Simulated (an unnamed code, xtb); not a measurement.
One start, two levels: C2H8Ge2 (intended: SMILES C=[CH][GeH2][GeH3]), torsions set: C1-C2-Ge3-Ge4 = 180 deg, C2-Ge3-Ge4-H10 = 120 deg.

```xyz
12

C      0.6473    -1.9206     1.4919
C      0.7342    -0.9562     0.5769
Ge    -0.7829     0.1544     0.1743
Ge    -0.1772     1.7378    -1.5145
H      1.5099    -2.5413     1.7109
H     -0.2806    -2.0972     2.0267
H      1.6680    -0.7903     0.0495
H     -1.9481    -0.7297    -0.3385
H     -1.2259     0.9068     1.4549
H     -1.0843     1.5374    -2.7552
H      1.3051     1.5247    -1.9141
H     -0.3657     3.1740    -0.9628
```
Charge 0, spin multiplicity 1.

With GFN2-xTB in xtb 6.7.1 the first stationary point (first-order saddle, 64i cm⁻¹; Cs, probably held by the symmetry of the start) lies 18.12 kJ/mol below the start; after following the imaginary mode down by a further 3.80 kJ/mol, the intended bonds are there; point group C1.

### Question
What does B3LYP (VWN5)/def2-TZVP, restricted as run in the unnamed code give from the same start?

### Answer
The same connectivity: the first stationary point (saddle of order 2, 81i, 70i cm⁻¹; Cs, probably held by the symmetry of the start) lies 7.04 kJ/mol below the start; after following the imaginary mode down by a further 8.68 kJ/mol, the intended bonds are there; point group C1.
Distances (Å): C1–C2 1.330, C1–H5 1.086, C1–H6 1.085, C2–Ge3 1.955, C2–H7 1.087, Ge3–Ge4 2.449, Ge3–H8 1.543, Ge3–H9 1.545, Ge4–H10 1.541, Ge4–H11 1.542, Ge4–H12 1.541; angles (°): C2–C1–H5 121.8, C2–C1–H6 122.2, H5–C1–H6 115.9, C1–C2–Ge3 123.9, C1–C2–H7 118.8, Ge3–C2–H7 117.3, C2–Ge3–Ge4 111.4, C2–Ge3–H8 108.3, C2–Ge3–H9 109.6, Ge4–Ge3–H8 110.1, Ge4–Ge3–H9 108.7, H8–Ge3–H9 108.6, Ge3–Ge4–H10 110.7, Ge3–Ge4–H11 110.5 (the first ones only).  Bonds are judged by distance (1.2 times the sum of covalent radii, 1.32 for bridging hydrogen, 1.5 where pieces are held stiffly; atoms across a flat four-ring of two O, N, S or halogen bridges, and doubly bridged s-block atoms, are not joined).
